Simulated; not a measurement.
Born–Oppenheimer molecular dynamics of Cl₄GeH (6 atoms, charge 0, multiplicity 2). It starts at the highest image of a converged band, a first-order saddle point between two minima.

All numbers below come from UKS PBE0-D4/def2-SVP.

| Property | Result |
| --- | --- |
| ensemble | NVE (velocity Verlet) |
| time step | 0.5 fs |
| steps asked | 200 |
| starting velocities drawn for | 100 K |
| seed | 9624 |

First frame:

```xyz
6
Properties=species:S:1:pos:R:3
Ge -0.005 0.000 0.054
Cl -0.015 0.000 2.314
Cl 2.014 0.000 -0.647
Cl -1.005 1.743 -0.673
Cl -1.005 -1.743 -0.673
H 0.018 0.000 4.018
```

Task: What does the run give?

Result: All steps were run.

| Property | Result |
| --- | --- |
| steps done | 200 |
| time covered | 100 fs |
| mean temperature over the second half | 1472 K |
| spread of the potential energy over the second half | 13.0 meV per atom |
| mean potential energy of the second half above the start | -118.3 meV per atom |

The conserved energy stayed within 0.27 meV per atom of its start (net change -0.19 meV per atom), so the integration is sound. The kinetic energy rose, since the run started high on the potential surface and went downhill. It ends in pieces (Cl3Ge + ClH), so much of that is their flight and rotation, not heat. A run of 0.1 ps of so small a system gives no equilibrium averages.

Task: What happens to the structure?

Result: Between its relaxed ends the band would form Cl2–H6 and break Ge1–Cl2. These pairs go: Cl2–H6 1.70 → 1.24 Å, Ge1–Cl2 2.26 → 3.69 Å. In the last frame they stand as after the step (other bonds may differ from the relaxed reactants and products). It ends as Cl3Ge + ClH. Pairs count as bonded within 1.25 times the sum of covalent radii (0.12 Å more for H–H). The details hang on the random start.

Task: How do temperature and energy run in time?

Result: 
```
time (fs)  T (K)  potential energy less start (eV)  conserved less start (meV/atom)
        0    100                             0.000                             0.00
        5     97                             0.002                             0.00
       10     91                             0.005                             0.00
       15     98                             0.001                             0.00
       20    173                            -0.038                             0.01
       25    275                            -0.091                            -0.05
       30    422                            -0.167                            -0.06
       35    501                            -0.207                             0.02
       40    849                            -0.388                            -0.12
       45    990                            -0.461                            -0.12
       50   1035                            -0.483                             0.06
       55   1223                            -0.581                             0.00
       60   1384                            -0.664                            -0.05
       65   1547                            -0.750                            -0.23
       70   1592                            -0.773                            -0.26
       75   1514                            -0.731                            -0.03
       80   1502                            -0.725                            -0.01
       85   1446                            -0.696                             0.09
       90   1476                            -0.711                             0.15
       95   1520                            -0.734                             0.05
      100   1666                            -0.811                            -0.19
```

Run time: 7.6 min on 4 threads of Intel(R) Xeon(R) Platinum 8223CL CPU @ 3.00GHz (Skylake/Cascade Lake) (shared host), peak memory 0.46 GiB.
